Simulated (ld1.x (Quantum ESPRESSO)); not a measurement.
# Building the TM potential for erbium (Er) (LDA (PZ), scalar-relativistic).

ld1.x (Quantum ESPRESSO) 7.5 input, shortened:

```
&input
   title='Er', zed=68., rel=1, dft='PZ', iswitch=3,
   config='[Xe] 4f12 5d0 6s1.5 6p0.5'
 /
 &inputp
   pseudotype=2, tm=.true., lloc=2,
   nlcc=.false.
 /
4
5S  1  0   2.00   0.00  1.70  1.70  0.0
5P  2  1   6.00   0.00  2.20  2.20  0.0
4F  4  3  12.00   0.00  0.85  0.85  0.0
5D  3  2   0.00   0.00  2.15  2.15  0.0
 &test
   configts(1)='4f12 5s2 5p6 5d0 6s1.5 6p0.5'
 /
```

Occupied shells without a wave of their own: 6p, 6s. They enter only through the test configuration that unscreens the potential.

All-electron outer shells of the reference configuration (LDA (PZ), scalar-relativistic, ld1.x):

```json
{"shell": "4p", "level (eV)": "-314.71", "outermost node (bohr)": "0.27", "outermost maximum (bohr)": "0.49"}
{"shell": "4d", "level (eV)": "-165.98", "outermost node (bohr)": "0.25", "outermost maximum (bohr)": "0.51"}
{"shell": "5s", "level (eV)": "-52.83", "outermost node (bohr)": "0.60", "outermost maximum (bohr)": "1.11"}
{"shell": "5p", "level (eV)": "-27.32", "outermost node (bohr)": "0.65", "outermost maximum (bohr)": "1.28"}
{"shell": "6s", "level (eV)": "-4.46", "outermost node (bohr)": "1.51", "outermost maximum (bohr)": "3.26"}
{"shell": "4f", "level (eV)": "-4.14", "outermost node (bohr)": "–", "outermost maximum (bohr)": "0.51"}
{"shell": "5d", "level (eV)": "-1.65", "outermost node (bohr)": "0.73", "outermost maximum (bohr)": "2.08"}
{"shell": "6p", "level (eV)": "-1.55", "outermost node (bohr)": "1.86", "outermost maximum (bohr)": "4.62"}
```

Q: Does the generator finish with these settings?

A: No. ld1.x (Quantum ESPRESSO) 7.5 stopped with "run_pseudo: Errors in PS-KS equation": the pseudo-atom solver did not find the valence states with the expected number of nodes, which is the usual sign of a ghost state.

Cost: the calculation behind this lasted 0.92 s of wall time on one thread (processor not recorded).
